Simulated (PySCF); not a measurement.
Identify the unknown among the candidates.

All candidates are C7H7N.

* UV, strongest line: among the 8 lowest singlet transitions: S3 at 5.75 eV (215 nm, f = 0.420) [TDDFT CAM-B3LYP/def2-SVPD]
* Triplet: lowest triplet excitation (Tamm–Dancoff): 3.95 eV [TDA CAM-B3LYP/def2-SVPD]
* Rotational structure: rotational constants A, B, C: 6.887, 1.293, 1.097 GHz [GFN2-xTB]
* Dipole: 1.43 D [CAM-B3LYP/def2-SVPD]
* Polarisability: 93.1 au [CAM-B3LYP/def2-SVPD]
* UV, first state: lowest singlet excitation: 4.85 eV (255 nm, f = 0.000) [TDDFT CAM-B3LYP/def2-SVPD]

Electronic properties: PySCF, gas phase, density fitting. Levels stand in brackets. Isolated species at its GFN2-xTB geometry (one conformer only).

**Question.** Which candidate is it?
A. `C=C=Cn1cccc1`
B. `[H]/N=C/CC#CC#CC`
C. `N#C[C@@H]1[C@H]2C[C@@H]3[C@H]2[C@H]13`

**Answer.** A. It is `C=C=Cn1cccc1`. Numbering: `[CH2:1]=[C:2]=[CH:3][n:4]1[cH:5][cH:6][cH:7][cH:8]1`. Its formula, C7H7N, gives 5 degrees of unsaturation: 1 ring and 4 π bonds in the structure found (Kekulé form). The optimised geometry has point group Cs and is an asymmetric top.

The others, at the same levels:
- `N#C[C@@H]1[C@H]2C[C@@H]3[C@H]2[C@H]13` fails: its computed lowest singlet excitation is 7.58 eV (164 nm, f = 0.001) (against 4.85 eV), lowest triplet excitation (Tamm–Dancoff) is 6.42 eV (against 3.95 eV) and strongest line among the 8 lowest singlet transitions is S6 at 8.11 eV (153 nm, f = 0.013) (against S3 at 5.75 eV).
- `[H]/N=C/CC#CC#CC` fails: its computed strongest line among the 8 lowest singlet transitions is S8 at 6.73 eV (184 nm, f = 0.082) (against S3 at 5.75 eV), static isotropic polarisability is 100.0 au (against 93.1 au) and rotational constant A is 11.118 GHz (against 6.887 GHz).

Each candidate is one conformer, not necessarily the lowest. Dipoles, sizes and rotational constants follow the conformer. The torsions of the flexible species, by atom-mapped SMILES:
- `[CH2:1]=[C:2]=[CH:3][n:4]1[cH:5][cH:6][cH:7][cH:8]1`: C2–C3–N4–C5 0°
- `[H]/[N:8]=[CH:7]/[CH2:6][C:5]#[C:4][C:3]#[C:2][CH3:1]`: C5–C6–C7–N8 -129°

Time and hardware: 3 timed runs behind this (TDDFT CAM-B3LYP/def2-SVPD; inputs of 15 atoms) needed 35 s to 2.1 min of wall time each, on one thread of Arm Neoverse V2 or Intel Xeon at 2.5 GHz (where recorded). Some hosts were shared, so the times are rough.
